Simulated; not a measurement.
The numbers below are computed, except where a source is named.
The antimony ion Sb7+, configuration [Ar] 3d10 4s1 4p6 4d9 (not the ground configuration). Code: a radial shooting solver on a logarithmic mesh with Libxc functionals. Model: scalar-relativistic Kohn-Sham, LDA (Slater exchange, Perdew-Wang correlation), spin-polarised, spherical densities, finite nucleus; open shells are filled with parallel spins first (spin-orbit coupling, left out, can overturn this in heavy ions); Fermi nuclear charge, rms radius 4.6802 fm.

Radial electron density D(r) = 4 pi r^2 rho(r):

r (bohr)  D(r) (e/bohr)  spin D(r)
0.00186           4.867     0.0102
0.002114          6.015     0.0126
0.002403          7.406     0.0155
0.002731          9.083     0.0190
0.003104          11.09     0.0231
0.003528          13.47     0.0279
0.004009          16.26     0.0335
0.004557          19.50     0.0398
0.005179          23.21     0.0470
0.005886          27.39     0.0548
0.00669           32.00     0.0632
0.007604          36.99     0.0717
0.008642          42.22     0.0799
0.009822          47.53     0.0872
0.01116           52.67     0.0928
0.01269           57.36     0.0956
0.01442           61.29     0.0947
0.01639           64.13     0.0892
0.01863           65.64     0.0786
0.02117           65.73     0.0631
0.02406           64.47     0.0441
0.02735           62.25     0.0244
0.03108           59.72    0.00851
0.03533           57.74    0.00226
0.04015           57.24     0.0120
0.04563           58.96     0.0427
0.05186           63.13     0.0957
0.05942           69.72      0.171
0.06753           76.56      0.246
0.07676           82.11      0.307
0.08724           84.52      0.336
0.09915           82.67      0.327
0.1127            76.90      0.294
0.1281            69.14      0.274
0.1456            62.37      0.316
0.1654            59.27      0.450
0.188             60.81      0.657
0.2137            65.36      0.849
0.2429            69.25      0.904
0.2761            68.62      0.739
0.3138            61.61      0.396
0.3566            49.55     0.0707
0.4053            36.35     0.0300
0.4606            26.23      0.452
0.5236            21.49       1.28
0.595             21.38       2.23
0.6763            23.09       2.92
0.7686            23.65       3.08
0.8736            21.60       2.72
0.9929            17.30       2.05
1.128             12.11       1.34
1.283             7.409      0.757
1.458             3.943      0.372
1.657             1.809      0.158
1.883            0.7055     0.0568
2.14             0.2292     0.0169
2.432           0.06049    0.00400
2.765           0.01258   0.000724
3.142          0.001989  0.0000948

D(r) has 4 maxima, at r = 0.0200, 0.0879, 0.257, 0.744 bohr, and minima at 0.0389, 0.168, 0.558 bohr, inside which lie 1.98, 11.17, 29.10 electrons.

Run time: the run behind this took 0.16 s of wall time on one thread (processor not recorded).
